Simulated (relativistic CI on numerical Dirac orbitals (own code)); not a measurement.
# Sensitivity of the levels of Md⁶³⁺ to α and to the nuclear radius

Computed by Dirac-Coulomb-Breit CI, orbitals from a KLI potential per configuration, derivatives by finite differences, unscaled Slater integrals, QED left out (own radial code, finite nucleus).

Configuration list (outside the closed core [Ar] 3d10): 4s2.4p6.4d2, 4s2.4p6.4d.4f, 4s2.4p5.4d3, 4s2.4p6.4f2, 4s2.4p4.4d4, 4s.4p6.4d2.4f, 4p6.4d4, 4s2.4p6.4f.5s. Levels of other configurations are missing.

With x = (α/α₀)² − 1 an excitation energy changes as ω = ω₀ + qx; K = 2q/ω₀ is the relative enhancement. Terms are leading LS components, so labels can repeat. The field-shift factor is F = δν/δ⟨r²⟩ for the transition from the lowest level.

Lowest level 4s2.4p6.4d2 3F_2.

| Level | ω₀ (cm⁻¹) | q (cm⁻¹) | F (GHz/fm²) |
| --- | --- | --- | --- |
| 4s2.4p6.4d2 3P_0 | 109100 | 10960 | 0.502 |
| 4s2.4p6.4d2 3F_3 | 760756 | 810900 | 103 |
| 4s2.4p6.4d2 3P_2 | 809182 | 812000 | 104 |
| 4s2.4p6.4d2 3P_1 | 829468 | 815600 | 105 |
| 4s2.4p6.4d2 1G_4 | 834062 | 811400 | 106 |
| 4s2.4p6.4d2 3F_4 | 1561406 | 1.621e+06 | 207 |
| 4s2.4p6.4d2 1D_2 | 1598945 | 1.626e+06 | 209 |
| 4s2.4p6.4d2 1S_0 | 1701600 | 1.627e+06 | 209 |
| 4s2.4p5.4d3 3D°_2 | 2150390 | 178000 | 129 |
| 4s2.4p5.4d3 5D°_1 | 2187625 | 193200 | 135 |
| 4s2.4p5.4d3 3P°_0 | 2196626 | 176900 | 137 |
| 4s2.4p5.4d3 3F°_3 | 2211845 | 175600 | 127 |
| 4s2.4p5.4d3 5F°_3 | 2849799 | 980400 | 230 |
| 4s2.4p5.4d3 5S°_2 | 2883585 | 982800 | 231 |
| 4s2.4p5.4d3 5G°_4 | 2886253 | 981200 | 228 |
| 4s2.4p5.4d3 5D°_2 | 2916784 | 991200 | 239 |
| 4s2.4p5.4d3 5D°_1 | 2920475 | 983100 | 237 |
| 4s2.4p5.4d3 3G°_5 | 2933250 | 980100 | 228 |
| 4s2.4p5.4d3 5D°_0 | 2935055 | 983000 | 236 |
| 4s2.4p5.4d3 3F°_4 | 2938204 | 977800 | 238 |
| 4s2.4p5.4d3 3G°_3 | 2938368 | 983300 | 237 |
| 4s2.4p5.4d3 3H°_6 | 2938735 | 972300 | 224 |
| 4s2.4p5.4d3 3G°_4 | 2981141 | 979600 | 235 |

At this charge energies of transitions that change n are usually good to better than 1 %, and those within a shell (Δn = 0) to a few per cent.

(1) Which transition from the lowest level has the largest |K|?

Results:

(1) 4s2.4p6.4d2 3F_3 at 760756 cm⁻¹, K = 2.13.
